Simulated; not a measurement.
Species: C2H5F2Ge, charge 0, multiplicity 2. It need not be the lowest isomer of its formula. 
Geometry from a B3LYP-D3(BJ)/def2-TZVP optimisation:
```xyz
10

C      1.5610     0.1916    -1.1534
Ge     0.0220     0.0079    -0.0330
C     -1.7472     0.3414    -0.7444
F      0.0709    -1.6050     0.6303
F      0.2195     1.0312     1.3707
H      2.3883    -0.5021    -1.0794
H      1.6603     1.0007    -1.8656
H     -1.8089     1.3625    -1.1191
H     -1.9608    -0.3541    -1.5547
H     -2.4780     0.2064     0.0513
```
Charge 0, spin multiplicity 2.

Dipole moments at this geometry, in debye (magnitudes).

```csv
level,program,dipole (D)
SVWN5/def2-TZVPD,unnamed code,3.48
BLYP/def2-TZVPD,unnamed code,3.41
B97M-V/def2-TZVPD,unnamed code,(withheld)
PBE0/def2-TZVPD,unnamed code,3.53
r2SCANh/def2-TZVPD,unnamed code,3.50
CAM-B3LYP/def2-TZVPD,unnamed code,3.59
LC-wPBE/def2-TZVPD,unnamed code,3.57
wB97X-V/def2-TZVPD,unnamed code,3.54
CCSD(T)/aug-cc-pVDZ,unnamed code,(withheld)
```

### Question
Complete the blanks.

### Answer

- B97M-V/def2-TZVPD, dipole (D): 3.44
- CCSD(T)/aug-cc-pVDZ, dipole (D): 3.48
